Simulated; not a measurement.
Reactions of C₂H₃ClFNSi (`C[Si](F)(Cl)C#N`).

Calculated with an electronic-structure code (gas phase, PBE0-D4/def2-TZVP geometries, no zero-point term in ΔE). CCSD(T)/CBS adds triple-zeta CCSD(T) − MP2 to the extrapolated MP2 energy (def2 sets, frozen cores). This one scheme is used for every species, atoms too. DFT in def2-TZVPP. Open shells (•) are unrestricted, without spin–orbit coupling. Spin–orbit coupling would lower the free atoms: a little for C, Cl, F, Si. For Se outer-core shells are correlated without core-valence functions, so the limit isn't a true one: a few kJ/mol of doubt a bond, and 10 to 20 or more in all where bonds break to atoms. Scalar relativity is left out up to krypton. One conformer a species, not always the lowest.

```json
{"reaction": "`C[Si](F)(Cl)C#N` + thiophene → `C[SiH](F)C#N` + `Clc1cccs1`", "CCSD(T)/CBS(def2) (kJ/mol)": "176"}
{"reaction": "`C[Si](F)(Cl)C#N` + `C[SeH]` → `C[Se]C#N` + `C[SiH](F)Cl`", "CCSD(T)/CBS(def2) (kJ/mol)": "59"}
{"reaction": "`C[Si](F)(Cl)C#N` → `[CH2]` (triplet) + `N#C[SiH](F)Cl`", "CCSD(T)/CBS(def2) (kJ/mol)": "?"}
{"reaction": "`C[Si](F)(Cl)C#N` → `[CH3]`• + `N#C[Si](F)Cl`•", "CCSD(T)/CBS(def2) (kJ/mol)": "432"}
{"reaction": "`C[Si](F)(Cl)C#N` + H₂ → `N#C[SiH](F)Cl` + CH₄", "CCSD(T)/CBS(def2) (kJ/mol)": "-5"}
{"reaction": "`C[Si](F)(Cl)C#N` → `F[Si]Cl` + acetonitrile", "CCSD(T)/CBS(def2) (kJ/mol)": "?"}
{"reaction": "`C[Si](F)(Cl)C#N` + H₂O → `C[Si](O)(Cl)C#N` + H–F", "CCSD(T)/CBS(def2) (kJ/mol)": "31"}
{"reaction": "`C[Si](F)(Cl)C#N` + `OCCBF` → `N#C[Si](F)(F)Cl` + `CBCCO`", "CCSD(T)/CBS(def2) (kJ/mol)": "?"}
{"reaction": "`C[Si](F)(Cl)C#N` → 2 C• + Cl• + F• + 3 H• + N• + Si•", "CCSD(T)/CBS(def2) (kJ/mol)": "3827"}
{"reaction": "`C[Si](F)(Cl)C#N` + H₂ → `C[SiH](F)C#N` + HCl", "CCSD(T)/CBS(def2) (kJ/mol)": "83"}
```

Fill in the missing values. (Estimate.)

The calculation gave: `C[Si](F)(Cl)C#N` → `[CH2]` (triplet) + `N#C[SiH](F)Cl`: +498.4 kJ/mol; `C[Si](F)(Cl)C#N` → `F[Si]Cl` + acetonitrile: +203.4 kJ/mol; `C[Si](F)(Cl)C#N` + `OCCBF` → `N#C[Si](F)(F)Cl` + `CBCCO`: +20.4 kJ/mol.

Largest T1 diagnostic: 0.017, for `N#C[Si](F)Cl`•.

Wall-clock times of runs on species here (2 to 14 atoms): PBE0-D4/def2-TZVPP single point (22 runs), 0.05 to 5.5 s each on 2 to 4 threads; PBE0-D4/def2-TZVP vibrational analysis (20 runs), 0.15 s to 3.3 min each on 2 to 4 threads, plus one NVIDIA H100 GPU for 2 of the runs. They ran on various AMD EPYC, Arm Neoverse and Intel Xeon processors (where recorded). Some hosts and some GPUs were shared, so the times are rough. The program was a development build.
